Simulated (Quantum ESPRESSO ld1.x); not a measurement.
This ld1.x (Quantum ESPRESSO 7.5) run is given with its output. Can the result be used, and if not, why?

```
 &input
    zed=89.4,
    iswitch=1,
    rel=1,
    lsd=1,
    dft='PW',
    config='[Rn] 6d2 7s2',
    verbosity='high',
    prefix='ld1',
    max_out_wfc=37,
    file_charge='ld1.rho',
 /
```

```
     Program LD1 v.7.5 starts

     --------------------------- All-electron run ----------------------------

     scalar relativistic calculation

     atomic number is 89.40
     dft =PW   lsd =1 sic =0 latt =0  beta=0.20 tr2=1.0E-14
     Exchange-correlation= PW
                           (   1   4   0   0   0   0   0)
     mesh =2139 r(mesh) = 100.57255 a.u. xmin = -8.00 dx = 0.00800
     1 Ry =  13.60569312 eV, c = 137.03599908

     n l     nl                  e(Ry)          e(Ha)          e(eV)
     1 0     1S 1( 1.00)   -7953.167064306   -3976.583532153-108208.3504328
     2 0     2S 1( 1.00)   -1470.724764965    -735.362382482 -20010.2298205
     2 1     2P 1( 3.00)   -1233.194482960    -616.597241480 -16778.4656961
     3 0     3S 1( 1.00)    -367.282804494    -183.641402247  -4997.1371273
     3 1     3P 1( 3.00)    -300.885877896    -150.442938948  -4093.7609197
     4 0     4S 1( 1.00)     -91.442358836     -45.721179418  -1244.1366728
     4 1     4P 1( 3.00)     -69.735342960     -34.867671480   -948.7976761
     3 2     3D 1( 5.00)    -240.798488530    -120.399244265  -3276.2303394
     5 0     5S 1( 1.00)     -19.663990531      -9.831995266   -267.5422207
     5 1     5P 1( 3.00)     -13.067039062      -6.533519531   -177.7861235
     4 2     4D 1( 5.00)     -47.066722359     -23.533361180   -640.3753807
     6 0     6S 1( 1.00)      -2.912126745      -1.456063372    -39.6215028
     5 2     5D 1( 5.00)      -5.954416857      -2.977208429    -81.0139685
     4 3     4F 1( 7.00)     -22.707326477     -11.353663239   -308.9489157
     6 1     6P 1( 3.00)      -1.348635267      -0.674317634    -18.3491176
     6 2     6D 1( 2.00)       0.000814267       0.000407134      0.0110787
     7 0     7S 1( 1.00)      -0.130616535      -0.065308267     -1.7771285
     1 0     1S 2( 1.00)   -7953.167142147   -3976.583571074-108208.3514919
     2 0     2S 2( 1.00)   -1470.723397642    -735.361698821 -20010.2112171
     2 1     2P 2( 3.00)   -1233.193328517    -616.596664258 -16778.4499891
     3 0     3S 2( 1.00)    -367.282078754    -183.641039377  -4997.1272531
     3 1     3P 2( 3.00)    -300.885119930    -150.442559965  -4093.7506070
     4 0     4S 2( 1.00)     -91.441075997     -45.720537999  -1244.1192189
     4 1     4P 2( 3.00)     -69.734057399     -34.867028700   -948.7801852
     3 2     3D 2( 5.00)    -240.797417516    -120.398708758  -3276.2157675
     5 0     5S 2( 1.00)     -19.659879383      -9.829939691   -267.4862857
     5 1     5P 2( 3.00)     -13.062982373      -6.531491186   -177.7309294
     4 2     4D 2( 5.00)     -47.065230912     -23.532615456   -640.3550885
     6 0     6S 2( 1.00)      -2.892016545      -1.446008273    -39.3478896
     5 2     5D 2( 5.00)      -5.949883152      -2.974941576    -80.9522843
     4 3     4F 2( 7.00)     -22.705739405     -11.352869702   -308.9273225
     6 1     6P 2( 3.00)      -1.313364391      -0.656682196    -17.8692329
     6 2     6D 2( 0.00)       0.012524874       0.006262437      0.1704096
     7 0     7S 2( 1.00)      -0.089306214      -0.044653107     -1.2150729

     final scf error:  8.0E-15 reached in  29 iterations

     Etot =  -51973.029591 Ry,  -25986.514795 Ha, -707129.091283 eV
     Total magnetization:    2.00 Bohr mag.

     Ekin =   60477.645020 Ry,   30238.822510 Ha,  822840.278938 eV
     Encl = -131062.789498 Ry,  -65531.394749 Ha,-1783200.093756 eV
     Eh   =   19482.666366 Ry,    9741.333183 Ha,  265075.179789 eV
     Exc  =    -870.551478 Ry,    -435.275739 Ha,  -11844.456254 eV
```

Answer. No. The residual met the threshold, but the solution is spurious: in the last iteration no bound solution was found for 6d up (the eigenvalue is printed as zero or positive). The species is Z=89.4, charge -0.6 with 90 electrons. In a local or semilocal functional the extra electron of a negative ion sees its own charge, the potential lacks the -1/r tail, and the highest level tends to rise to zero. The printed total energy is meaningless.

The calculation behind this lasted 1.1 s of wall time on one thread (processor not recorded).
